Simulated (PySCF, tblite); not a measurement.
**Question.** Give a GFN2-xTB geometry of `C=CC1=C(C=C)[P@H+](C)CC1`. (Charge +1.)

**Answer.** 
```xyz
24
C9H14P angstrom
C      1.2651   -1.8909    2.6722
C      1.3983   -0.9244    1.7618
C      0.4955   -0.6919    0.6621
C      0.5946    0.3766   -0.1859
C      1.5492    1.4595   -0.1937
C      1.5435    2.4181   -1.1150
P     -0.7375    0.3268   -1.3805
C     -2.0406    1.5607   -1.1522
C     -1.2833   -1.3543   -0.9600
C     -0.6467   -1.6424    0.4135
H      0.4493   -2.5932    2.6751
H      1.9848   -1.9996    3.4646
H      2.2403   -0.2522    1.8381
H      2.2892    1.4675    0.5920
H      0.8195    2.4283   -1.9202
H      2.2629    3.2165   -1.1094
H     -0.3322    0.3769   -2.7005
H     -2.8538    1.3689   -1.8530
H     -2.4151    1.4874   -0.1298
H     -1.6524    2.5654   -1.3151
H     -0.8976   -2.0458   -1.7135
H     -2.3702   -1.4424   -0.9461
H     -1.3812   -1.5225    1.2138
H     -0.2932   -2.6731    0.4554
```

Orientation and origin are arbitrary. Atoms count from 1 in this order. P7 (phosphonium phosphorus) has angles from 95.4° to 115.6°. C3 (fully substituted alkene carbon) is planar (angles 123.6°, 119.9° and 116.5°, sum 360.0°, 0.01 Å off the plane of its three neighbours). C2 (alkene CH carbon) is planar (angles 125.1°, 118.7° and 116.2°, sum 360.0°, 0.00 Å off the plane of its three neighbours). C6 (terminal =CH2 carbon) is planar (angles 121.9°, 121.7° and 116.4°, sum 360.0°, 0.00 Å off the plane of its three neighbours).

Bonds between heavy atoms (Å): C1=C2 1.334, C2–C3 1.442, C3=C4 1.368, C4–C5 1.444, C5=C6 1.330, C4–P7 1.790, P7–C8 1.809, P7–C9 1.817, C9–C10 1.541, C3–C10 1.507.

The geometry is computed with GFN2-xTB (gas phase).

Point group: C1 (no symmetry element, even within 0.4 Å). Its GFN2-xTB frequencies are all real (lowest 58 cm⁻¹). Torsions: C1–C2–C3–C4 174°, C3–C4–C5–C6 178°, C3–C4–P7–C8 108°, C4–P7–C9–C10 17°, P7–C9–C10–C3 -19°, C2–C3–C10–C9 -168°.

One conformer stands for the species.

One of the runs behind this, the PBE0/pcSseg-1 NMR shielding run (24 atoms in its input), took 70 s (wall time) on one thread (processor not recorded).
